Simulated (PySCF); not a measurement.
CHF$_{3}$O, SMILES `OC(F)(F)F`, neutral singlet in the gas phase. 

Cartesian coordinates (Å):
SMILES: OC(F)(F)F
```xyz
6

O      0.9219    -0.4885    -0.3340
C     -0.2973     0.0060    -0.0493
F     -0.6476    -0.2039     1.2369
F     -0.3696     1.3383    -0.2516
F     -1.1885    -0.5892    -0.8324
H      1.5811    -0.0627     0.2303
```
Charge 0, spin multiplicity 1.

All levels are single points at this geometry (B3LYP-D3(BJ)/def2-TZVP); Pople sets use spherical d functions. Orbital energies aren't observables, and empty levels follow the basis.

```csv
level,HOMO (eV),LUMO (eV),gap (eV),dipole (D),"vertical IE, Delta-SCF (eV)"
ωB97X-D3(BJ)/def2-TZVP in PySCF,-13.24,2.58,15.82,2.03,13.78
B3LYP/3-21G in PySCF,-9.48,1.94,11.42,2.21,–
B3LYP/6-311+G** in PySCF,-10.46,-0.46,10.00,2.10,–
B3LYP/6-31G* in PySCF,-9.73,1.46,11.19,1.99,13.18
HF/6-31G* in PySCF,-15.46,5.46,20.92,2.16,12.61
HF/STO-3G in PySCF,-11.75,14.70,26.44,1.55,–
```
